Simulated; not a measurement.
Reaction (formal exchange of groups at a B–Si bond): `B[SiH](O)OC` + `FCOC(F)F` → `BCOC(F)F` + `CO[SiH](O)F`

Computed with an electronic-structure code on PBE0-D4/def2-TZVP structures; ΔE is electronic, products minus reactants. CCSD(T)/CBS is the MP2 limit (def2-TZVPP, def2-QZVPP) plus CCSD(T) − MP2 in def2-TZVPP, frozen cores. Functionals use def2-TZVPP. B3LYP here is the variant with VWN-RPA as its local correlation; programs differ in this. One conformer a species, not always the lowest.

```csv
level,ΔE (kcal/mol)
PBE0-D4,-56.7
PBE,-54.8
r2SCAN,-59.2
B3LYP,-58.2
HF/def2-TZVPP,-59.5
CCSD/def2-TZVPP,-58.9
MP2/def2-QZVPP,-62.7
CCSD/CBS(def2),-60.5
```

(1) What does CCSD(T)/CBS give? (Estimate.)

Largest T1 diagnostic among the species: 0.012.

Answers

(1) Computed: -60.1 kcal/mol. The listed levels differ from it by 3.4, 5.3, 0.9, 1.9, 0.6, 1.2, -2.6, -0.4 kcal/mol.

From PBE to PBE0 (25 % exact exchange), in def2-TZVPP and without D4, ΔE moves by −1.9 kcal/mol.

CCSD(T)/CBS has its own doubt, a few kJ/mol and more with outer-core shells, so smaller differences from it don't rank the levels.

Wall-clock times of runs on species here (9 to 12 atoms): PBE0-D4/def2-TZVPP single point (4 runs), 1.6 to 2.2 s each; CCSD(T)/def2-TZVPP single point (4 runs), 51 s to 3.4 min each. They ran on 4 threads of Arm Neoverse V2 or Intel Xeon 6975P-C (where recorded). Some hosts were shared, and the program was a development build.
